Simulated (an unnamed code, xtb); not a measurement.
System: GeS, net charge 0, singlet state. SMILES: [Ge]=[S]

Atoms: Ge1, S2. Bonds: Ge1-S2.

Optimised bond lengths (Å) and angles (degrees) at several levels: GFN-FF with xtb; GFN2-xTB with xtb; PBE0/def2-TZVP with the unnamed code; wB97X-V/def2-TZVP with the unnamed code; MP2/def2-TZVP with the unnamed code.

```tsv
coordinate	GFN-FF	GFN2-xTB	PBE0/def2-TZVP	wB97X-V/def2-TZVP	MP2/def2-TZVP
Ge1-S2	2.071	2.035	2.014	1.999	2.036
```
